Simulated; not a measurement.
The same group exchange along the group O, S, Te.

Gas-phase electronic energies from the program, PBE0-D4/def2-TZVP geometries. CCSD(T)/CBS adds triple-zeta CCSD(T) − MP2 to the extrapolated MP2 energy (def2 sets, frozen cores). This one scheme is used for every species. Functionals use def2-TZVPP. def2 core potentials past Kr. For Te outer-core shells are correlated without core-valence functions, which leaves a few kJ/mol of doubt a bond. One conformer a species, not always the lowest.

```
                        reaction  PBE0-D4 (kJ/mol)  ωB97X-V (kJ/mol)
     `CBO` + `BC` → `BCBC` + H₂O               123               129
     `CBS` + `BC` → `BCBC` + H₂S                80                77
`CB[TeH]` + `BC` → `BCBC` + H₂Te                57                51
```

**Question.** Give the CCSD(T)/CBS values in the same order. (Best estimate.)

**Answer.** The calculation gave: 122, 77, 60 kJ/mol.

Largest T1 diagnostic: 0.013, for `CB[TeH]`.

Wall-clock times of runs on species here: PBE0-D4/def2-TZVP vibrational analysis (8 runs), 0.8 s to 3.3 min each. They ran on 2 threads of Arm Neoverse V1 or Intel Xeon 6975P-C (where recorded). Some shared hosts; development build.
